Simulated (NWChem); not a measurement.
|  | SMILES | formula | geometry optimised at |
|---|---|---|---|
| A | [Cl][Be][I] | BeICl | PBE0/def2-SVP |
| B | [TeH]OC | CH4OTe | PBE0/def2-SVP |
| C | [CH3][CdH] | CH4Cd | PBE0/def2-SVP |
| D | Cl[SiH](Cl)I | SiHICl2 | PBE0/def2-SVP |

### Question
Rank by dipole moment, lowest first, as NWChem gives it at PBE/STO-3G, non-relativistic. Flexible species stand in one conformer each, which need not be the lowest.

### Answer
C (0.13 D), A (0.95 D), B (1.59 D), D (1.91 D)
